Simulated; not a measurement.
Input:

Input:
```yaml
crystal:
  periodic: [false, false, false]
  atoms:
    - {symbol: Si, position_ang: [0.23221123, -0.14228547, 0.35668380]}
    - {symbol: F, position_ang: [-0.90078658, -0.95744892, -0.40825915]}
    - {symbol: F, position_ang: [0.39676744, 1.26628240, -0.36593023]}
    - {symbol: H, position_ang: [1.49823902, -0.87873003, 0.23656190]}
    - {symbol: H, position_ang: [-0.21302390, 0.09122531, 1.73756926]}
basis:
  gaussian:
    orbitals: def2-TZVPD
hamiltonian:
  xc: {name: PBE0}
total_charge: 1
magnetization: {spin_polarized: true, initial_magnetization: 1}
```

Problem. Predict the final energy.

Solution. -489.82720 Eh (PBE0/def2-TZVPD). The basis has 141 functions.

This state (charge 1, doublet) is run at the relaxed geometry of the species with charge 0 and multiplicity 1.
